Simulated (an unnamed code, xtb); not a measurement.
CH8ClSi3+: which of two structures lies lower

Structure I is a singlet given by its coordinates and structure II is a singlet given by its coordinates. Both are isolated ions in the gas phase, relaxed with B3LYP/6-31G*.

I (Å):

```xyz
13

C     1.3913    1.4917   -0.8393
Cl    2.4726   -1.2862   -0.9614
Si   -0.4197    2.1729   -0.9075
Si    1.9225    0.4510   -2.3033
Si    1.7435    0.2571    0.5245
H    -0.6721    2.8986    0.3568
H    -0.5185    3.0624   -2.0856
H    -1.3193    1.0035   -1.0426
H     2.0744    2.3462   -0.7375
H     0.8737   -0.1168   -3.1659
H     3.1837    0.7989   -2.9787
H     0.5996   -0.4136    1.1635
H     2.9071    0.4989    1.3937
```

Close contacts (Å): C1–Si3 1.94, C1–Si4 1.87, C1–Si5 1.87, Cl2–Si4 2.26, Cl2–Si5 2.26, C1–H9 1.10, Si3–H6 1.48, Si3–H7 1.48, Si3–H8 1.48, Si4–H10 1.47, Si4–H11 1.47, Si5–H12 1.47, Si5–H13 1.47.

II (Å):

| atom | x (Å) | y (Å) | z (Å) |
| --- | --- | --- | --- |
| C | -0.2837 | 0.6924 | -0.6807 |
| Cl | 1.9306 | 0.0122 | -2.5427 |
| Si | -0.3076 | 0.0923 | -2.4598 |
| Si | 1.5760 | 0.5705 | -0.3189 |
| Si | 2.9004 | 2.4695 | 0.1657 |
| H | -0.7200 | -1.3001 | -2.6992 |
| H | -0.6706 | 1.0573 | -3.5102 |
| H | -0.6588 | 1.7182 | -0.5973 |
| H | -0.8710 | 0.0519 | -0.0134 |
| H | 1.9253 | -0.7216 | 0.3105 |
| H | 2.4320 | 3.5508 | -0.7306 |
| H | 2.6316 | 2.7635 | 1.5926 |
| H | 4.3049 | 2.0794 | -0.0870 |

Close contacts (Å): C1–Si3 1.88, C1–Si4 1.90, Cl2–Si3 2.24, Cl2–Si4 2.32, Si4–Si5 2.37, C1–H8 1.10, C1–H9 1.10, Si3–H6 1.47, Si3–H7 1.47, Si4–H10 1.48, Si5–H11 1.48, Si5–H12 1.48, Si5–H13 1.48.

Task: Estimate which is lower in electronic energy at CCSD(T)/def2-SVP + ΔMP2/def2-TZVPP, and by roughly how much.

Result: Too close to call at this level: CCSD(T)/def2-SVP + ΔMP2/def2-TZVPP gives E(II) − E(I) = −0.53 kcal/mol.

Level by level:

| level | geometry | E(II) − E(I) (kcal/mol) | departure from the last row (kcal/mol) | job, with rough time for the two |
| --- | --- | --- | --- | --- |
| GFN2-xTB | GFN2-xTB | +0.94 | +1.47 | optimisation |
| HF/STO-3G | GFN2-xTB | −7.78 | −7.25 | single point, 0.4 s |
| r2SCAN-D4/def2-SVP | GFN2-xTB | −0.33 | +0.20 | single point, 3 s |
| B3LYP/6-31G* | B3LYP/6-31G* | −5.26 | −4.73 | optimisation, 56 s |
| HF/def2-SVP | B3LYP/6-31G* | −0.08 | +0.45 | part of the CCSD(T) run |
| MP2/def2-SVP | B3LYP/6-31G* | +1.29 | +1.82 | part of the CCSD(T) run |
| CCSD(T)/def2-SVP | B3LYP/6-31G* | −0.34 | +0.19 | single point |
| CCSD(T)/def2-SVP + ΔMP2/def2-TZVPP | B3LYP/6-31G* | −0.53 |  | single point, 24 s |

The largest departure from CCSD(T)/def2-SVP + ΔMP2/def2-TZVPP is that of HF/STO-3G, 7.25 kcal/mol. The last row adds to CCSD(T) the change of the MP2 difference between the two basis sets, here −0.19 kcal/mol.

With harmonic frequencies from B3LYP/6-31G* (ideal gas, rigid rotor, one conformer each, 400 K, 1 atm): on the last row, ΔE + ΔZPE = +0.31 kcal/mol. A mode under 50 cm⁻¹ makes harmonic enthalpies and free energies unreliable, so none is given.

The correlated steps freeze 21 core orbitals. Codes used: unnamed code, xtb 6.7.1; the last row on 2 threads of Intel(R) Xeon(R) 6975P-C (Granite Rapids) on a shared host.
